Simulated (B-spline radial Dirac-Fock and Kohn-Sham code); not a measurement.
Elastic scattering of 54.5 eV electrons by atomic livermorium

Calculated with a radial finite-basis atomic code, using relativistic (Dirac) partial waves in the static field of the Dirac-Fock atom with Furness-McCarthy exchange, without polarisation or absorption potentials. Below a few hundred eV the neglected polarisation potential matters, most of all at small angles.

The run's input, task.json:

```json
{"items": [{
  "Z": 116,
  "q": 0,
  "cfg": [[1, 0, 2], [2, 0, 2], [2, 1, 6], [3, 0, 2], [3, 1, 6], [3, 2, 10], [4, 0, 2], [4, 1, 6], [4, 2, 10], [4, 3, 14], [5, 0, 2], [5, 1, 6], [5, 2, 10], [5, 3, 14], [6, 0, 2], [6, 1, 6], [6, 2, 10], [7, 0, 2], [7, 1, 4]],
  "A": 293,
  "rrms": 6.1226,
  "do": "elastic",
  "energies": [[54.5, 0]],
  "theta": [5, 10, 15, 20, 25, 30, 35, 40, 45, 50, 55, 60, 65, 70, 75, 80, 85, 90, 95, 100, 105, 110, 115, 120, 125, 130, 135, 140, 145, 150, 155, 160, 165, 170, 175]
}]}
```

Run with: `python xray2_run.py task.json out`

| θ (°) | dσ/dΩ (a₀²/sr) | Sherman function |
| --- | --- | --- |
| 5 | 65.4 | -0.010 |
| 10 | 50.1 | -0.022 |
| 15 | 32.9 | -0.038 |
| 20 | 19.3 | -0.057 |
| 25 | 11.0 | -0.065 |
| 30 | 7.06 | -0.024 |
| 35 | 5.77 | 0.073 |
| 40 | 5.68 | 0.170 |
| 45 | 5.82 | 0.239 |
| 50 | 5.67 | 0.290 |
| 55 | 5.06 | 0.338 |
| 60 | 4.10 | 0.384 |
| 65 | 3.03 | 0.420 |
| 70 | 2.13 | 0.402 |
| 75 | 1.57 | 0.243 |
| 80 | 1.38 | -0.061 |
| 85 | 1.48 | -0.327 |
| 90 | 1.70 | -0.455 |
| 95 | 1.89 | -0.495 |
| 100 | 1.94 | -0.499 |
| 105 | 1.83 | -0.487 |
| 110 | 1.62 | -0.460 |
| 115 | 1.37 | -0.408 |
| 120 | 1.16 | -0.323 |
| 125 | 1.00 | -0.211 |
| 130 | 0.906 | -0.098 |
| 135 | 0.839 | -0.009 |
| 140 | 0.781 | 0.049 |
| 145 | 0.733 | 0.079 |
| 150 | 0.717 | 0.085 |
| 155 | 0.762 | 0.074 |
| 160 | 0.884 | 0.054 |
| 165 | 1.07 | 0.035 |
| 170 | 1.26 | 0.021 |
| 175 | 1.42 | 0.010 |

The total elastic cross section is 47.2 a₀², the first transport cross section 20.7 a₀² and the second, weighted with (3/2) sin²θ, 29.8 a₀². The mean deflection is ⟨1 − cos θ⟩ = 0.438, and 17 % of the collisions scatter beyond 90°.

On this grid of angles the cross section has minima near 40°, 80°, 150°, from interference among the few low partial waves with large phase shifts.

Phase shifts modulo π (rad) for κ = −1 to −5: -0.523, -0.466, -0.482, -1.431, 0.886.
